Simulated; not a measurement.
Reaction (cleavage of the Si–B bond): `C[SiH2]BCl` + `O=C[SeH]` → `C[SiH2][Se]C=O` + `BCl`

Gas-phase electronic energies from the program, PBE0-D4/def2-TZVP geometries. CCSD(T)/CBS is the MP2 limit (def2-TZVPP, def2-QZVPP) plus CCSD(T) − MP2 in def2-TZVPP, frozen cores. This one scheme is used for every species. DFT in def2-TZVPP. For Se outer-core shells are correlated without core-valence functions, which leaves a few kJ/mol of doubt a bond. Scalar relativity is left out up to krypton. One conformer a species, not always the lowest.

**Question.** Is it downhill or uphill in electronic energy at CCSD(T)/CBS, and by how much? (An estimate is asked.)

**Answer.** The calculation gave: Downhill: ΔE = -85.3 kJ/mol.

**Question.** What do these levels give: B2PLYP, r2SCAN, HF/def2-TZVPP, CCSD/def2-TZVPP, CCSD(T)/def2-TZVPP, SCS-MP2/def2-QZVPP? (An estimate is asked.)

**Answer.** The program gave: B2PLYP -83.4, r2SCAN -80.2, HF/def2-TZVPP -84.8, CCSD/def2-TZVPP -79.6, CCSD(T)/def2-TZVPP -80.8, SCS-MP2/def2-QZVPP -90.3 kJ/mol.

Largest T1 diagnostic among the species: 0.015.

From PBE to PBE0 (25 % exact exchange), in def2-TZVPP and without D4, ΔE moves by −3.8 kJ/mol.

Wall-clock times of runs on species here (4 to 11 atoms): PBE0-D4/def2-TZVPP single point (4 runs), 0.55 to 4.2 s each on 2 to 4 threads; PBE0-D4/def2-TZVP vibrational analysis (3 runs), 3.1 to 98 s each on 2 threads. They ran on various Arm Neoverse and Intel Xeon processors (where recorded). Some hosts were shared with other jobs. The program was a development build.
